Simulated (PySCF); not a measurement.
## Two-component Hartree-Fock for Po³⁺ (polonium, charge +3)

Start: [Xe] 4f14 5d10 6s2 6p1; 6p3/2 filled at m_j = +3/2. Calculated with PySCF 2.14 in x2c-TZVPall-2c (11s11p9d3f, 110 functions): generalised Hartree-Fock with the X2C-1e Hamiltonian and a Gaussian nucleus; spin-orbit coupling (SO) screened by Boettger's factors. This is a chosen level, not necessarily the ground level.

```tsv
spinor shell	electrons	ε, screened SO (eV)	weight of nominal j (screened SO)	rms radius, screened SO (bohr)
1s1/2	2	-93629.7	1.000	0.0175
2s1/2	2	-17080.3	1.000	0.0706
2p1/2	2	-16394.4	1.000	0.0596
2p3/2	4	-13933.5	1.000	0.0681
3s1/2	2	-4242.1	1.000	0.180
3p1/2	2	-3932.7	1.000	0.172
3p3/2	4	-3372.5	1.000	0.189
3d3/2	4	-2873.1	1.000	0.165
3d5/2	6	-2755.2	1.000	0.170
4s1/2	2	-1049.7	1.000	0.393
4p1/2	2	-913.43	1.000	0.396
4p3/2	4	-772.54	1.000	0.431
4d3/2	4	-551.23	1.000	0.437
4d5/2	6	-524.22	1.000	0.448
4f5/2	6	-233.64	1.000	0.465
4f7/2	8	-227.69	1.000	0.467
5s1/2	2	-226.28	1.000	0.865
5p1/2	2	-175.85	1.000	0.925
5p3/2	4	-148.11	1.000	1.01
5d3/2	4	-74.067	0.999	1.21
5d5/2	6	-70.320	0.999	1.26
6s1/2	2	-47.515	1.000	2.08
6p3/2	1	-33.423	1.000	2.59
```

```json
{"quantity": "E (hartree)", "screened SO": "-22217.76315"}
{"quantity": "M_J", "screened SO": "3/2"}
{"quantity": "⟨J²⟩", "screened SO": "3.755"}
{"quantity": "⟨L²⟩", "screened SO": "2.215"}
{"quantity": "⟨S²⟩", "screened SO": "0.964"}
```

Each row is a mean over spinors that exchange with the open shell spreads, by up to 2.221 eV (6s1/2).

Breit and QED terms are absent; they matter most for the inner s and p1/2 levels.

Densities and radii are taken from the X2C orbitals without a picture-change correction, which distorts them close to the nucleus.

The PySCF run behind this needed 6.7 s of wall time on one thread of Arm Neoverse V1. The host was shared, so the time is rough. Work shared with other runs, such as the integrals, isn't counted.
